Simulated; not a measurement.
An input meant for the cluster CuO2 (charge 0, quartet; scaled by 0.92).

```yaml
crystal:
  periodic: [false, false, false]
  atoms:
    - {symbol: Cu, position_ang: [-0.618453, -0.959974, 0.757222]}
    - {symbol: O, position_ang: [0.623556, 0.950911, -0.230826]}
    - {symbol: O, position_ang: [-0.005103, 0.009063, -0.526405]}
basis:
  gaussian: {orbitals: cc-pVTZ-PP}
magnetization: {spin_polarized: true, initial_magnetization: 3}
hamiltonian: {xc: {name: HF}}
correlation: {method: rpa}
```

```sh
$ dft run in.yaml --threads 2 --pin off --events-out ev --progress --plain --max-ram 4352MiB
```

Output, abridged:

```
Functional definition: HF
Error: [file] the basis set cc-pVTZ-PP has no functions for O
```

In this input the basis set is misnamed or doesn't suit the job. The input was rejected before any iteration.

Time and hardware: the run behind this (3 atoms in its input) lasted 0.05 s of wall time on 2 threads of Arm Neoverse V2. The host was shared with other jobs. The program was a development build.
